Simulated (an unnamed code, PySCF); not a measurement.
Molecule: SrF, charge 1, multiplicity 1. SMILES: [F][Sr+]
Geometry: optimised at B3LYP-D3(BJ)/def2-TZVP (unnamed code).

Wanted: vertical triplet-singlet gap (E(triplet) - E(singlet); each state is the SCF solution reached for its spin), in kJ/mol. Correlated levels leave the core frozen; radicals and triplets are spin-unrestricted; no spin-orbit term is included. The frozen core is the preceding noble-gas configuration, with the filled d and f shells of earlier blocks. The outer core of K, Ca and their heavier congeners is not correlated, a term that matters for these elements. Past Kr the def2 sets carry scalar-relativistic core potentials. Basis-set limits of correlation are two-point, X^-3; Hartree-Fock from the larger set.

```json
[
 {"level": "HF/def2-QZVPPD", "program": "unnamed code", "vertical triplet-singlet gap (kJ/mol)": "518.0"},
 {"level": "PBE0/def2-TZVPD", "program": "unnamed code", "vertical triplet-singlet gap (kJ/mol)": "661.8"},
 {"level": "M06-2X/def2-TZVPD", "program": "PySCF", "vertical triplet-singlet gap (kJ/mol)": "664.5"},
 {"level": "wB97X-V/def2-TZVPD", "program": "unnamed code", "vertical triplet-singlet gap (kJ/mol)": "684.0"},
 {"level": "B2PLYP/def2-TZVPD", "program": "unnamed code", "vertical triplet-singlet gap (kJ/mol)": "680.2"},
 {"level": "MP2/def2-SVPD", "program": "unnamed code", "vertical triplet-singlet gap (kJ/mol)": "720.2"},
 {"level": "MP2/CBS(def2-TZVPPD,def2-QZVPPD)", "program": "unnamed code", "vertical triplet-singlet gap (kJ/mol)": "744.8"},
 {"level": "RI-MP2/def2-TZVPPD", "program": "unnamed code", "vertical triplet-singlet gap (kJ/mol)": "729.1"},
 {"level": "RI-MP2/def2-QZVPPD", "program": "unnamed code", "vertical triplet-singlet gap (kJ/mol)": "738.3"},
 {"level": "SCS-MP2/def2-QZVPPD", "program": "unnamed code", "vertical triplet-singlet gap (kJ/mol)": "722.8"},
 {"level": "CCSD/def2-QZVPPD", "program": "unnamed code", "vertical triplet-singlet gap (kJ/mol)": "693.5"},
 {"level": "CCSD/CBS(def2-TZVPPD,def2-QZVPPD)", "program": "unnamed code", "vertical triplet-singlet gap (kJ/mol)": "699.2"},
 {"level": "CCSD(T)/def2-QZVPPD", "program": "unnamed code", "vertical triplet-singlet gap (kJ/mol)": "706.4"},
 {"level": "CCSD(T)/CBS(def2-TZVPPD,def2-QZVPPD)", "program": "unnamed code", "vertical triplet-singlet gap (kJ/mol)": "712.9"}
]
```
